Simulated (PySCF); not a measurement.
Ga(H)2(Cl)(NH3) (ClGaH5N), SMILES N.[Cl][GaH2] (of its parts, which are bonded in the computed structure), neutral, multiplicity 1. Atoms are numbered in the order given.

```xyz
8

Ga     0.5871    -0.3784     0.0000
H      1.1777    -0.7787     1.3977
H      1.1777    -0.7787    -1.3977
Cl    -0.3888     1.6149     0.0000
N     -1.2934    -1.3798     0.0000
H     -1.4652    -1.9506    -0.8273
H     -1.4652    -1.9506     0.8273
H     -1.9617    -0.6053     0.0000
```

Coordinates come from a PBE0-D3(BJ)/def2-SVP optimisation.

Method: TDDFT-CAM-B3LYP/def2-SVPD (PySCF).

Vertical excitations. The molecule is in vacuum. State labels are in the subgroup Cs.

Problem. Give excitation energies, oscillator strengths and character. (The exact figures need the calculation; the answer reports its results.)

Solution. 
```
state  symmetry  energy (eV)  λ (nm)      f                                                               main pairs
-----  --------  -----------  ------  -----  -----------------------------------------------------------------------
S1           A"         6.43     193  0.009                                                           HOMO→LUMO 86 %
S2           A"         7.00     177  0.017                                                         HOMO→LUMO+1 85 %
S3           A'         7.23     171  0.089                                                         HOMO−1→LUMO 93 %
S4           A"         7.50     165  0.023                                                         HOMO→LUMO+2 83 %
S5           A'         7.58     164  0.050                                                       HOMO−1→LUMO+1 84 %
S6           A"         7.74     160  0.021                                                         HOMO−3→LUMO 80 %
S7           A'         7.79     159  0.041                                                         HOMO−2→LUMO 84 %
S8           A"         8.01     155  0.145                                     HOMO→LUMO+3 80 %, HOMO−3→LUMO+1 13 %
S9           A'         8.31     149  0.037                                                       HOMO−1→LUMO+2 79 %
S10          A"         8.36     148  0.002                                     HOMO−3→LUMO+1 58 %, HOMO→LUMO+3 12 %
T1           A"         6.18     201      0                                         HOMO→LUMO 62 %, HOMO→LUMO+1 20 %
T2           A"         6.70     185      0                       HOMO→LUMO+1 59 %, HOMO→LUMO 21 %, HOMO→LUMO+2 10 %
T3           A'         6.91     179      0                                                         HOMO−1→LUMO 79 %
T4           A"         7.13     174      0  HOMO→LUMO+2 33 %, HOMO→LUMO+3 29 %, HOMO→LUMO+1 10 %, HOMO−3→LUMO+3 6 %
```
Triplets are in the Tamm–Dancoff approximation, which puts them higher than full response would, so one can lie above its singlet here.
